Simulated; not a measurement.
Problem. These are the eigenvalues of the occupied orbitals of an atom or ion with whole-number occupations (eV). All-electron calculation, scalar-relativistic Kohn-Sham, LDA (Slater exchange, VWN5 correlation), spin-polarised, spherical densities, finite nucleus; Fermi nuclear charge, rms radius of each element as measured or else 0.836 A^(1/3) + 0.57 fm. Program: a radial shooting solver on a logarithmic mesh with Libxc functionals.

orbital  eigenvalue
1s up     -116311.2
1s down   -116311.2
2s up     -22138.54
2s down   -22137.75
2p up     -18495.67
2p down   -18494.97
3s up     -5937.575
3s down   -5937.131
3p up     -4925.397
3p down   -4924.932
3d up     -4043.678
3d down   -4043.041
4s up     -1850.803
4s down   -1850.012
4p up     -1518.490
4p down   -1517.683
4d up     -1183.487
4d down   -1182.544
4f up     -828.8120
4f down   -827.8127
5s up     -742.1144
5s down   -738.4226
5p up     -630.8591
5p down   -626.7239
5d up     -509.8562

Which element is it, and in what charge state? The configuration may be excited. Open shells, if any, are filled with parallel spins first.

Solution. Z = 92, uranium, charge +21: U21+ in [Xe] 4f14 5d3. The list shows which subshells hold electrons but not how many an open one holds; the 1s level, -4274.4 hartree, gives Z - s = 92.5 by -(Z - s)^2/2, which with screening and relativity narrows Z to a few neighbours, and the depths of the outer levels then fix element, charge and occupations together.

Timing: the run behind this took 0.28 s of wall time on one thread (processor not recorded).
